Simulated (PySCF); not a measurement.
Al2(mu-NH2)2(H)4 (Al2H8N2), SMILES [NH2][AlH2].[NH2][AlH2] (of the two monomers; the molecule is their bridged dimer), neutral, multiplicity 1.

Geometry: PBE0-D3(BJ)/def2-SVP. The isomer is the one that the SMILES or the coordinates give; other isomers of the formula were not compared.

Two levels are set side by side: TDDFT-PBE/def2-SVPD (PySCF) and TDDFT-CAM-B3LYP/def2-SVPD (PySCF). Vertical, same geometry. The lowest singlet is HOMO→LUMO 100 % with PBE and HOMO→LUMO+1 83 %, HOMO−1→LUMO+4 14 % with the other functional; states are paired by order. Differences are taken from unrounded values.

```csv
quantity,TDDFT-CAM-B3LYP
lowest singlet excitation (eV),6.90
lowest triplet excitation (TDA) (eV),6.48
```

Q: What does TDDFT-PBE give, and how far is it from TDDFT-CAM-B3LYP? (Estimate from the structure and the level; the computed values follow.)

A: 
```json
[
 {"quantity": "lowest singlet excitation (eV)", "TDDFT-PBE": "5.77", "TDDFT-PBE minus TDDFT-CAM-B3LYP": "-1.13"},
 {"quantity": "lowest triplet excitation (TDA) (eV)", "TDDFT-PBE": "5.56", "TDDFT-PBE minus TDDFT-CAM-B3LYP": "-0.92"}
]
```

Functionals without exact exchange tend to place singlet excitations lower, as here. Differences between two approximate levels are no errors against the true value.

Rough cost on one machine, each run with all the roots and properties that it gave: TDDFT-CAM-B3LYP against TDDFT-PBE about 5 times.
